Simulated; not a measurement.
All-electron atom: the manganese ion Mn+ in [Ne] 3s2 3p5 3d5 4s2 (not the ground configuration). All-electron calculation, non-relativistic Kohn-Sham, SOGGA, spin-polarised, spherical densities, point nucleus; open shells are filled with parallel spins first. Program: a radial shooting solver on a logarithmic mesh with Libxc functionals.

Local quantities along the radius. ELF = 1/(1 + alpha^2) is the electron localisation function; alpha = (tau - tau_W)/tau_unif compares the Pauli kinetic energy density with that of the uniform gas (summed over spins); 4 pi r^2 rho is in e/bohr; -r V(r) is the screened charge that the Kohn-Sham potential of spin up presents (atomic units).

r (bohr)	ELF	alpha	4 pi r^2 rho	-r V(r)
0.00521	1.000	0.01721	2.775	24.56
0.005969	1.000	0.01812	3.507	24.49
0.006838	1.000	0.01922	4.408	24.41
0.007834	1.000	0.02056	5.505	24.33
0.008976	1.000	0.02221	6.826	24.23
0.01028	0.999	0.02428	8.394	24.11
0.01178	0.999	0.02689	10.23	23.98
0.0135	0.999	0.03022	12.32	23.83
0.01546	0.999	0.03457	14.67	23.66
0.01772	0.998	0.04033	17.22	23.46
0.0203	0.998	0.04812	19.89	23.25
0.02326	0.997	0.05891	22.56	23.00
0.02664	0.995	0.07422	25.08	22.72
0.03052	0.991	0.09656	27.24	22.42
0.03497	0.983	0.1301	28.85	22.08
0.04007	0.968	0.1820	29.72	21.70
0.0459	0.935	0.2639	29.73	21.28
0.05259	0.865	0.3949	28.90	20.82
0.06025	0.735	0.6010	27.39	20.32
0.06903	0.551	0.9027	25.55	19.78
0.07909	0.382	1.272	23.90	19.18
0.09061	0.287	1.575	22.96	18.54
0.1038	0.276	1.619	23.19	17.86
0.1189	0.346	1.376	24.72	17.15
0.1363	0.485	1.030	27.29	16.41
0.1549	0.634	0.7590	30.01	15.68
0.1774	0.753	0.5735	32.26	14.86
0.2033	0.814	0.4772	32.86	14.01
0.2329	0.829	0.4538	31.19	13.14
0.2668	0.791	0.5134	27.34	12.25
0.3057	0.661	0.7161	22.17	11.36
0.3502	0.417	1.183	17.06	10.46
0.4012	0.221	1.875	13.35	9.558
0.4597	0.186	2.094	11.78	8.693
0.5267	0.305	1.510	12.15	7.902
0.6034	0.543	0.9176	13.44	7.086
0.6913	0.717	0.6280	14.41	6.284
0.792	0.782	0.5285	14.16	5.523
0.9074	0.779	0.5322	12.51	4.821
1.04	0.723	0.6190	9.942	4.198
1.191	0.603	0.8115	7.188	3.657
1.364	0.427	1.159	4.853	3.191
1.563	0.268	1.652	3.210	2.796
1.791	0.200	2.000	2.214	2.472
2.052	0.231	1.822	1.656	2.231
2.351	0.374	1.292	1.307	2.058
2.693	0.602	0.8128	1.015	1.918
3.086	0.792	0.5130	0.7269	1.778
3.535	0.891	0.3495	0.4594	1.620
4.05	0.935	0.2632	0.2506	1.492
4.64	0.955	0.2182	0.1166	1.439
5.316	0.962	0.1993	0.04513	1.362
6.091	0.960	0.2040	0.01408	1.258
6.978	0.947	0.2360	0.003439	1.167
7.995	0.912	0.3099	0.0006406	1.097

On this mesh the ELF has minima near r = 0.10, 0.46, 1.8 bohr, which separate the shells, and maxima near 0.23 (0.83), 0.79 (0.78), 5.3 (0.96).

Time and hardware: the calculation behind this took 0.21 s (wall time) on one thread of Arm Neoverse N1. The host was shared with other jobs.
